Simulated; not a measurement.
`F[SiH](Cl)C(F)(F)F` + `O[Si](O)(O)Cl` → `O[Si](O)(Cl)[SiH](F)Cl` + `OC(F)(F)F`  (formal exchange of groups at the Si–C bond)

Isolated molecules relaxed with PBE0-D4/def2-TZVP; ΔE leaves out vibrations. CCSD(T)/CBS adds triple-zeta CCSD(T) − MP2 to the extrapolated MP2 energy (def2 sets, frozen cores). Functionals use def2-TZVPP. B3LYP here is the variant with VWN-RPA as its local correlation; programs differ in this. Each species was taken in one conformer, which may not be the lowest.

`F[SiH](Cl)C(F)(F)F`:

```xyz
8

F    -0.982   -1.514    1.024
Si    0.199   -0.915    0.159
Cl    1.908   -0.897    1.234
C    -0.278    0.908   -0.245
F    -1.432    0.954   -0.933
F    -0.433    1.661    0.850
F     0.662    1.492   -1.008
H     0.357   -1.689   -1.081
```

`O[Si](O)(O)Cl`:

Z-matrix (Å, degrees):
```
Si
O 1 1.620
O 1 1.620 2 109.6
O 1 1.620 2 109.6 3 120.3
Cl 1 2.059 2 109.4 3 -119.9
H 2 0.958 1 118.2 3 65.2
H 3 0.958 1 118.2 2 -174.4
H 4 0.958 1 118.2 2 65.4
```

`O[Si](O)(Cl)[SiH](F)Cl`:

Cartesian coordinates in Å:
```
O 1.255 -1.479 -0.265
Si 0.720 0.041 -0.076
O 1.105 0.910 -1.405
Cl 1.570 0.970 1.554
Si -1.584 -0.134 0.296
F -2.190 1.345 0.282
Cl -1.923 -0.951 2.135
H 2.172 -1.631 -0.505
H 1.204 1.859 -1.312
H -2.329 -0.930 -0.704
```

`OC(F)(F)F`:

Cartesian coordinates in Å:
```
O 0.644 -0.758 -0.448
C -0.010 0.201 0.223
F -0.321 1.245 -0.557
F 0.763 0.626 1.205
F -1.162 -0.240 0.746
H 0.086 -1.074 -1.168
```

| level | ΔE (kJ/mol) | difference from CCSD(T)/CBS |
| --- | --- | --- |
| PBE0-D4 | 96.7 | -22.3 |
| B3LYP-D4 | 112.3 | -6.7 |
| ωB97X-V | 108.6 | -10.4 |
| ωB97M-V | 117.9 | -1.1 |
| B2PLYP | 119.1 | 0.1 |
| PBE | 98.3 | -20.7 |
| r2SCAN | 112.3 | -6.7 |
| HF/def2-TZVPP | 114.4 | -4.6 |
| MP2/def2-TZVPP | 121.8 | 2.8 |
| SCS-MP2/def2-TZVPP | 122.0 | 3.0 |
| CCSD(T)/def2-TZVPP | 115.0 | -4.0 |
| MP2/def2-QZVPP | 124.9 | 5.9 |
| SCS-MP2/def2-QZVPP | 125.2 | 6.2 |
| HF/CBS(def2) | 117.1 | -1.9 |
| MP2/CBS(def2) | 125.8 | 6.8 |
| CCSD/CBS(def2) | 120.2 | 1.2 |
| CCSD(T)/CBS | 119.0 | 0 |

Largest T1 diagnostic among the species: 0.012.

The D4 term adds −3.2 kJ/mol with B3LYP and −2.2 kJ/mol with PBE0; it sums over pairs of atoms, weighted by their polarisabilities, and B3LYP, whose exchange is more repulsive, gets the larger term.

CCSD(T)/CBS has its own doubt, a few kJ/mol and more with outer-core shells, so smaller differences from it don't rank the levels.

Wall-clock times of runs on species here (6 to 10 atoms): PBE0-D4/def2-TZVPP single point (4 runs), 1.6 to 4.1 s each on 2 to 4 threads, plus one NVIDIA H100 GPU for one of the runs; wB97X-V/def2-TZVPP single point (4 runs), 4.1 to 9.5 s each on 2 to 4 threads, plus one NVIDIA H100 GPU for one of the runs; MP2/def2-QZVPP single point (4 runs), 3.2 to 21 s each on 2 to 4 threads, plus one NVIDIA H100 GPU for one of the runs; PBE0-D4/def2-TZVP vibrational analysis (3 runs), 60 s to 2.7 min each on 2 to 4 threads. The processor was AMD EPYC 7R13 (where recorded). Some hosts and some GPUs were shared, so the times are rough. The program was a development build.
